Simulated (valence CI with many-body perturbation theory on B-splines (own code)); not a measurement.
Values are calculated unless marked as measured or tabulated.
# A CI+MBPT run for Lr⁹⁸⁺

Method: relativistic CI+MBPT: three valence electrons over a frozen Dirac-Fock core [He], a basis of 6 s, 6 p, 5 d, 3 f, 1 g functions for each j, with the one-electron correlation potential Σ1 (screened to all orders), the two-electron term Σ2, the three-electron term Σ3, Breit, model QED; selected single and double excitations, second order for the rest, scaled by the run's own slope (own B-spline code, finite nucleus).

Command, and the settings that its task file holds:

```sh
python run_cv.py task.json out
```

```
atom Lr  Z=103  mass_number=266  rms_radius_fm=5.9465
core [He]
valence 2s2 2p1
avg = 1
basis = S
breit = 1
cap = 10000
capref = 1200
cscale = 1
de = 0.0
dress = 0
eps = 2e-08
extrap = 1
h = 0.27
hh = 1
l2 = 3
lcore = 6
maxit = 60
n2 = 5
natural = 1
nlev = 20
nno = [3, 3, 3, 2, 1]
nroot = 26
nsp = [3, 3, 2, 1, 0]
pt2 = 1
qed = 1
rpa = 1
s1 = 2
s2 = 1
s3 = 1
screen = 1
tol = 2e-05
whole = 1
```

It took 4.5 s on 1 thread of Arm Neoverse V1 (shared host).

Log. The first blocks belong to the next ion, which gives the ionisation energy. Fields: 2J, parity (1 odd), roots, reference size, generating configurations, candidates as configurations/state functions, variational space P, stored matrix elements, Davidson steps; e2 is the range of second-order energies in hartree. The first line gives the box (bohr), its intervals, the orbitals and the steps of their self-consistent field. Window is the range of levels sought, series limit the energy at which the first omitted orbital would enter, core excitation an estimate of the first excitation out of the core, left out the lowest levels not solved, and shifts from estimates the range by which levels moved from their first estimate, all in cm⁻¹.

```
rmax 0.6 intervals 50 orbitals 36 references ['2s2 2p', '2s 2p2', '2p3'] scf 2 t 0.3
2J=0 par=0 roots 2 ref 15 generators 2 cand 92/92 P 107/107 nnz 0 it 0
   second order: generators 3 cand 0/0 e2 -0.00000 -0.00000
2J=0 par=1 roots 2 ref 11 generators 2 cand 73/73 P 84/84 nnz 0 it 0
   second order: generators 4 cand 0/0 e2 -0.00000 -0.00000
2J=2 par=1 roots 2 ref 28 generators 2 cand 188/188 P 215/215 nnz 0 it 0
2J=2 par=1 roots 2 ref 28 generators 2 cand 1/1 P 216/216 nnz 0 it 0
   second order: generators 2 cand 0/0 e2 -0.00000 -0.00000
reference levels 291, estimated 143, window 199896517 1/cm; series limit 292523786, core excitation 1015263600
2J=1 par=1 roots 7 ref 32 generators 6 cand 89/115 P 1659/2437 nnz 0 it 4
2J=1 par=1 roots 7 ref 32 generators 6 cand 74/91 P 1680/2472 nnz 0 it 4
   second order: generators 10 cand 75/84 e2 -0.00000 -0.00000
2J=1 par=0 roots 8 ref 34 generators 7 cand 102/123 P 1697/2513 nnz 8e+05 it 3
2J=1 par=0 roots 8 ref 34 generators 7 cand 84/97 P 1713/2539 nnz 8.2e+05 it 4
   second order: generators 11 cand 68/71 e2 -0.00000 -0.00000
2J=3 par=1 roots 6 ref 47 generators 7 cand 446/831 P 1498/2977 nnz 1.2e+06 it 4
2J=3 par=1 roots 6 ref 47 generators 8 cand 392/814 P 1524/3031 nnz 1.2e+06 it 4
   second order: generators 11 cand 491/1044 e2 -0.00000 -0.00000
2J=3 par=0 roots 5 ref 45 generators 6 cand 563/1104 P 1458/2935 nnz 1.2e+06 it 4
2J=3 par=0 roots 5 ref 45 generators 6 cand 373/714 P 1482/2977 nnz 1.2e+06 it 3
   second order: generators 8 cand 349/672 e2 -0.00000 -0.00000
2J=5 par=0 roots 3 ref 39 generators 4 cand 534/1311 P 1394/3033 nnz 1.3e+06 it 4
2J=5 par=0 roots 3 ref 39 generators 4 cand 333/815 P 1424/3113 nnz 1.3e+06 it 3
   second order: generators 6 cand 303/735 e2 -0.00000 -0.00000
2J=5 par=1 roots 2 ref 36 generators 2 cand 381/838 P 1352/2979 nnz 1.3e+06 it 4
2J=5 par=1 roots 2 ref 36 generators 3 cand 338/817 P 1376/3042 nnz 1.3e+06 it 3
   second order: generators 4 cand 314/754 e2 -0.00000 -0.00000
left out: unestimated 320629799, estimated 217376865, shifts from estimates -0 to 4
operators 0.1
```

The Davidson iterations converged. The settings are bad on purpose, so the numbers may not be properties of the ion.

No measured spectrum was set against this ion. As an estimate, large intervals hold to a few tenths of a per cent, small ones and those within an open d or f shell to about a per cent.

* Valence energy: -4746.775 hartree
* Ionisation energy: 42272 eV (NIST: 42300 ± 500 eV (theoretical))
* Reference configurations for the orbitals: 2s2 2p, 2s 2p2, 2p3
* Radial orbitals: 36
* Box radius: 0.5896 bohr
* Largest variational space: 3113
* Lowest levels: (2s^2 2p1/2) J=1/2 0.00, (2s 2p1/2^2) J=1/2 3958.9, (2s^2 2p3/2) J=3/2 58449, (2s 2p1/2 2p3/2) J=3/2 [a] 61190, (2s 2p1/2 2p3/2) J=5/2 61516, (2s 2p1/2 2p3/2) J=3/2 [b] 62557, (2s 2p1/2 2p3/2) J=1/2 62585, (2p1/2^2 2p3/2) J=3/2 66560, (2s 2p3/2^2) J=5/2 119830, (2s 2p3/2^2) J=1/2 121270, (2s 2p3/2^2) J=3/2 121280, (2p1/2 2p3/2^2) J=3/2 124310, (2p1/2 2p3/2^2) J=5/2 124440, (2p1/2 2p3/2^2) J=1/2 125250 × 10³ cm⁻¹

Levels are named by their leading jj configuration (3d3/2^4 stands for four electrons in 3d with j = 3/2), which in mixed levels can hold well under half, so a name can repeat and another be missing. Letters in brackets count levels of one name in rising energy.
